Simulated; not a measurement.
Final energies of SbF3 in kcal/mol relative to the state "singlet", each level at its own relaxed geometry (unnamed code in def2-TZVP with def2 ECPs; open shells unrestricted; singlets unrestricted at PBE, unrestricted at r2SCAN, unrestricted at B3LYP (VWN5), unrestricted at PBE0). A star marks a level that ends at another structure (bonds, symmetry or shape) than PBE0. Multiplicity 5 is not shown (unconverged, doubtful, dissociated or too high). A few starts can't show that the lowest structure is among them.

The multiplicity alone is fixed; the levels may sit in different spatial states of the open shells.

The structure taken as zero, at PBE0/def2-TZVP with def2 ECPs:

```xyz
4

Sb     0.0010     0.0029     0.7460
F     -1.2915    -0.9508    -0.2431
F     -0.1773     1.5921    -0.2547
F      1.4678    -0.6443    -0.2482
```
Charge 0, spin multiplicity 1.

```
state                                                ends at PBE0 as    PBE  r2SCAN  B3LYP (VWN5)  PBE0
-------  -----------------------------------------------------------  -----  ------  ------------  ----
singlet  bonds of the start, pyramidal, angles summing to 284° (C3v)    0.0     0.0           0.0   0.0
triplet                           bonds of the start, T-shaped (C2v)  80.1*    81.4          84.6   ___
```

### Question
Estimate the withheld PBE0 energies.

### Answer

- triplet, PBE0: 83.0

* triplet, PBE: same bonds, trigonal planar (D3h); against PBE0: F–Sb 1.97 against 1.89/1.95 Å; sorted bond angles differing by up to 36°, perhaps another electronic state.

Spin–orbit coupling is left out, which matters for heavy atoms.
